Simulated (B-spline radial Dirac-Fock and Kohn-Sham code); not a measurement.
# Binding energies of Md⁷⁵⁺ at several levels of theory

System: the Md⁷⁵⁺ ion in the configuration [Ar] 3d8.

The density-functional columns are spherical, spin-unpolarised Dirac-Kohn-Sham results without Breit or QED terms: −ε is minus the orbital energy of the initial state and ΔSCF the difference of two total energies. The reference in the last column comes from Dirac-Fock (average of configuration) total-energy differences with a finite nucleus, the Breit interaction including its frequency dependence, and self-energy and vacuum-polarisation corrections. All numbers are from a radial B-spline solver, in eV; a selection of levels is shown. For the 1s level of heavy atoms much of the gap between ΔSCF and the reference is the Breit and QED part, -1024.3 eV here; for other levels the error of the functional can be larger.

```csv
level,LDA −ε,LDA ΔSCF,Dirac-Fock
1s,151376.3,152337.6,151299.0
2s,33789.2,34017.1,34004.2
2p1/2,32966.0,33255.0,33085.9
2p3/2,26764.8,26986.0,26951.8
3s,12491.5,12584.7,12622.6
3p1/2,12131.0,12231.3,12225.7
3p3/2,10568.8,10655.6,10670.9
3d,9854.3,9953.1,9943.0
```

Values without a named source are computed, but for edge energies of neutral atoms, which are taken from tables.
